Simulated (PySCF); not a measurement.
## Distorted geometries of [Ra(H2O)3]2+

[Ra(H2O)3]2+ (singlet). PySCF 2.14.0, RKS TPSS, Ra CRENBL with ECP78, O def2-SVP, H def2-SVP; non-relativistic Hamiltonian with scalar-relativistic core potentials where named; density fitting; no spin-orbit coupling. Relaxed geometry:

```xyz
10

Ra    0.0000    0.0000    0.0000
O     2.7430    0.0000    0.0000
H     3.3537   -0.6781    0.3600
H     3.3537    0.6781   -0.3600
O    -1.3715    2.3755    0.0000
H    -1.0896    3.2434    0.3600
H    -2.2641    2.5654   -0.3600
O    -1.3715   -2.3755    0.0000
H    -2.2641   -2.5653    0.3600
H    -1.0896   -3.2434   -0.3600
```

Order these distorted geometries by energy above the relaxed one, lowest first.
A.
```xyz
10

Ra   -0.0955   -0.2094    0.1697
O     2.6068    0.0006   -0.0705
H     3.5323   -0.5845    0.2612
H     3.3229    0.7572   -0.4355
O    -1.5211    2.3309    0.1874
H    -0.9388    3.1226    0.5690
H    -2.2807    2.5493   -0.5009
O    -1.2904   -2.2594   -0.2266
H    -2.1327   -2.5462    0.3467
H    -1.2027   -3.1610   -0.3006
```
B.
```xyz
10

Ra    0.0010    0.0134    0.0391
O     2.7565    0.0070    0.0336
H     3.3684   -0.6722    0.3255
H     3.3184    0.6647   -0.3554
O    -1.3836    2.3413   -0.0194
H    -1.0779    3.2478    0.3869
H    -2.2874    2.5393   -0.3665
O    -1.3507   -2.3381   -0.0002
H    -2.2430   -2.5752    0.2912
H    -1.1017   -3.2279   -0.3349
```
C.
```xyz
10

Ra   -0.1101   -0.1581   -0.1761
O     2.4590    0.1471    0.1095
H     3.3216   -0.5021    0.1778
H     3.4613    0.7443   -0.2742
O    -1.1987    2.2437    0.1095
H    -0.9844    3.0764    0.2894
H    -2.1776    2.5665   -0.1239
O    -1.1465   -2.2501   -0.0324
H    -2.5147   -2.5995    0.3505
H    -1.1100   -3.2682   -0.4299
```

B (0.15 eV), A (2.35 eV), C (5.11 eV).

Which forces (eV/Å) act in the one that lies 5.11 eV up?


```
Ra   1.17  2.39 -0.19
O    8.38  0.46 -1.72
H   -3.22  0.09  0.67
H   -4.62 -0.58  1.09
O   -5.24 -4.31 -2.16
H    3.16  6.46  1.87
H    1.81 -1.76  0.31
O   -6.61 -7.32  0.10
H    4.69  1.52 -1.09
H    0.48  3.06  1.13
```
Forces carry noise of the integration grid, about 0.01 to 0.03 eV/Å.

No frequency check is given that shows the relaxed geometry to be a minimum.

Run times: 4 timed runs behind this (inputs of 10 atoms) needed 6.2 s to 2.9 min of wall time each, on 2 threads of Arm Neoverse V1. The hosts were shared with other jobs.
